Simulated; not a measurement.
Values are calculated unless marked as measured or tabulated.
Mt, configuration [Hg] 5f14 6p4 6d7 7s2 7p2 (a chosen configuration; the ground configuration is not known).

Code: a radial shooting solver on a logarithmic mesh with Libxc functionals. Model: scalar-relativistic Kohn-Sham, Wu-Cohen GGA, spin-unpolarised, spherical densities, finite nucleus; Fermi nuclear charge, rms radius 6.02 fm (estimated from 0.836 A^(1/3) + 0.57 fm).

Energy parts (hartree):
part                        energy
total                  -43582.8149
kinetic                 56365.0748
electron-nucleus      -114927.5217
Hartree                 15623.9896
exchange-correlation     -644.3576

Orbitals (lengths in bohr, moments of r in powers of bohr):
[
 {"orbital": "1s", "occ.": "2", "eigenvalue (hartree)": "-6558.687", "<r^4>": "7.407e-08"},
 {"orbital": "2s", "occ.": "2", "eigenvalue (hartree)": "-1317.591", "<r^4>": "9.190e-06"},
 {"orbital": "2p", "occ.": "6", "eigenvalue (hartree)": "-1009.477", "<r^4>": "0.00001057"},
 {"orbital": "3s", "occ.": "2", "eigenvalue (hartree)": "-350.5819", "<r^4>": "0.0003258"},
 {"orbital": "3p", "occ.": "6", "eigenvalue (hartree)": "-268.0195", "<r^4>": "0.0004640"},
 {"orbital": "3d", "occ.": "10", "eigenvalue (hartree)": "-214.8317", "<r^4>": "0.0003715"},
 {"orbital": "4s", "occ.": "2", "eigenvalue (hartree)": "-98.71265", "<r^4>": "0.006122"},
 {"orbital": "4p", "occ.": "6", "eigenvalue (hartree)": "-71.96205", "<r^4>": "0.009645"},
 {"orbital": "4d", "occ.": "10", "eigenvalue (hartree)": "-51.70909", "<r^4>": "0.01174"},
 {"orbital": "4f", "occ.": "14", "eigenvalue (hartree)": "-32.46970", "<r^4>": "0.01092"},
 {"orbital": "5s", "occ.": "2", "eigenvalue (hartree)": "-25.07694", "<r^4>": "0.09090"},
 {"orbital": "5p", "occ.": "6", "eigenvalue (hartree)": "-16.24982", "<r^4>": "0.1631"},
 {"orbital": "5d", "occ.": "10", "eigenvalue (hartree)": "-8.98267", "<r^4>": "0.2869"},
 {"orbital": "6s", "occ.": "2", "eigenvalue (hartree)": "-4.56362", "<r^4>": "1.684"},
 {"orbital": "5f", "occ.": "14", "eigenvalue (hartree)": "-2.30896", "<r^4>": "0.8159"},
 {"orbital": "6p", "occ.": "4", "eigenvalue (hartree)": "-2.25430", "<r^4>": "4.215"},
 {"orbital": "6d", "occ.": "7", "eigenvalue (hartree)": "-0.49319", "<r^4>": "21.73"},
 {"orbital": "7s", "occ.": "2", "eigenvalue (hartree)": "-0.47191", "<r^4>": "68.10"},
 {"orbital": "7p", "occ.": "2", "eigenvalue (hartree)": "-0.11730", "<r^4>": "463.5"}
]

The highest occupied level is 7p at -3.192 eV. The density falls to 0.001 e/bohr^3 at r = 5.02 bohr.

Time and hardware: the calculation behind this took 0.3 s (wall time) on one thread (processor not recorded).
